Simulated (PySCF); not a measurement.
Values are calculated unless marked as measured or tabulated.
# C2H11GeOSi2

C2H11GeOSi2 is a small molecule (built as: C site whose three back bonds go to SiH3, CH2SiH3, OGeH3), neutral, doublet. The structure, one conformer, was relaxed in the gas phase by PBE0-D3(BJ)/def2-SVP. No frequency run checks that it is a minimum.

SMILES: [SiH3]C[C]([SiH3])[O][GeH3]

```
atom   x (Å)   y (Å)   z (Å)
  C1  -0.389   0.623   0.093
 Si2  -0.900   2.209   0.920
  C3   0.799   0.442  -0.787
 Si4   2.303  -0.237   0.168
  O5  -1.052  -0.477   0.533
 Ge6  -1.419  -1.947  -0.450
  H7  -2.370   2.440   0.754
  H8  -0.145   3.337   0.290
  H9  -0.619   2.214   2.393
 H10   1.101   1.405  -1.229
 H11   0.588  -0.237  -1.638
 H12   1.957  -1.528   0.835
 H13   3.457  -0.471  -0.757
 H14   2.706   0.754   1.212
 H15  -0.125  -2.739  -0.702
 H16  -2.393  -2.718   0.444
 H17  -2.058  -1.495  -1.776
```

EPR values by unrestricted B3LYP, IGLO-III on C O Si, def2-TZVP-core on Ge, pcH-1 on H (-core: s and p functions uncontracted, three tight s functions added).

Task: Predict g and the largest hyperfine couplings. Where does the spin sit?

Result: g = 2.0013, 2.0022, 2.0044. The spin sits on C1 (82 %, bonded to 1 C + 1 O + 1 Si) by Mulliken populations.
```tsv
atom	isotope	isotropic (MHz)	dipolar, principal values (MHz)
C1	13C	76.3	-67.1, -65.6, 132.6
Si4	29Si	-113.2	-15.9, 7.4, 8.5
H11	1H	67.4	-4.2, -2.9, 7.2
H9	1H	64.3	-2.8, -1.9, 4.7
O5	17O	-18.6	-44.5, 21.4, 23.2
Si2	29Si	47.1	-2.5, -1.1, 3.6
```

Task: How do the isotropic couplings move with BHandHLYP?

Result: C1 76.3 to 107.3 MHz, Si4 -113.2 to -109.1 MHz, H11 67.4 to 70.7 MHz, H9 64.3 to 61.9 MHz.

Hyperfine couplings lack scalar relativity, which matters from Cu on.

Timing: two timed runs behind this (inputs of 17 atoms) took 5.6 min of wall time each, on one thread of Arm Neoverse V1. The hosts were shared with other jobs.
